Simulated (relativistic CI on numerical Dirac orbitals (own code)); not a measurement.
**U³⁺: 5d photoemission**

Computed with this model: Dirac-Coulomb-Breit CI, separate exchange-only KLI orbitals for each configuration, a model potential for QED, valence Slater integrals scaled by 0.7, multiplet model of photoemission in the sudden approximation; configurations [Rn] 5f3 → [Xe] 4f14 5d9 5f3 6s2 6p6; 80 K; Lorentzian 0.8 eV and Gaussian 0.6 eV FWHM. Energies are those of the free ion, without screening or charge transfer. The energies are binding energies and can lie tens of eV above those of solids. S is read from ⟨S²⟩ = S(S + 1).

free ion: ground-state S = 1.38, centroid 131.06 eV. Peaks (eV, height): 126.8 (100), 131.3 (17), 134.4 (41), 140.0 (15), 146.6 (13), 148.2 (8).

Strongest unbroadened transitions for free ion:

```
Energy (eV)  Relative strength
     125.60               44.0
     125.64               50.7
     125.83               40.3
     125.91               24.5
     126.54               43.5
     126.80               48.1
     126.82               59.0
     126.99               54.5
     127.12               35.9
     127.41               12.3
     131.99               11.9
     133.62               19.8
     134.46              100.0
     140.01               29.4
     143.44               11.7
     146.46               25.1
     146.97               14.4
     148.25               17.2
```
